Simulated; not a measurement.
Reactions of CH9AlSiSn (`[CH3][SnH]([AlH2])[SiH3]`).

Gas-phase electronic energies from the program, PBE0-D4/def2-TZVP geometries. CBS: MP2 limit from def2 TZ/QZ plus the TZ coupled-cluster correction, frozen cores. This one scheme is used for every species. Double bonds are as drawn, so ΔE can hold a change between cis and trans. def2 core potentials past Kr. For Sn outer-core shells are correlated without core-valence functions, which leaves a few kJ/mol of doubt a bond. One conformer a species, not always the lowest.

(1) Order these by ΔE at CCSD(T)/CBS, lowest first. (An estimate is asked.)
A. `[CH3][SnH]([AlH2])[SiH3]` + H₂ → `[CH3][SnH2][SiH3]` + `[AlH3]`
B. `[CH3][SnH]([AlH2])[SiH3]` + `CSSS` → `[SiH3]CSSS` + `[CH3][SnH2][AlH2]`
C. `[CH3][SnH]([AlH2])[SiH3]` → `[CH3][AlH][SiH2][SnH3]`
D. `[CH3][SnH]([AlH2])[SiH3]` → `[CH3][SnH2][AlH2]` + `[SiH2]`
E. `[CH3][SnH]([AlH2])[SiH3]` + `N=CCl` → `[CH3][SnH2][AlH2]` + `[SiH3]/N=C/Cl`
F. `[CH3][SnH]([AlH2])[SiH3]` + `C/C=C/N` → `C/C=C\[NH][AlH2]` + `[CH3][SnH2][SiH3]`

Largest T1 diagnostic: 0.014, for `[SiH2]`.

## Answers

(1) F (-14.3 kcal/mol), E (-2.3 kcal/mol), C (+4.0 kcal/mol), A (+7.6 kcal/mol), B (+10.0 kcal/mol), D (+64.9 kcal/mol).

Wall-clock times of runs on species here (2 to 13 atoms): PBE0-D4/def2-TZVP relaxation (13 runs), 0.15 s to 2.5 min each; PBE0-D4/def2-TZVP vibrational analysis (10 runs), 0.15 s to 3.9 min each. They ran on 2 to 4 threads of various Arm Neoverse and Intel Xeon processors (where recorded). Some hosts were shared with other jobs. The program was a development build.
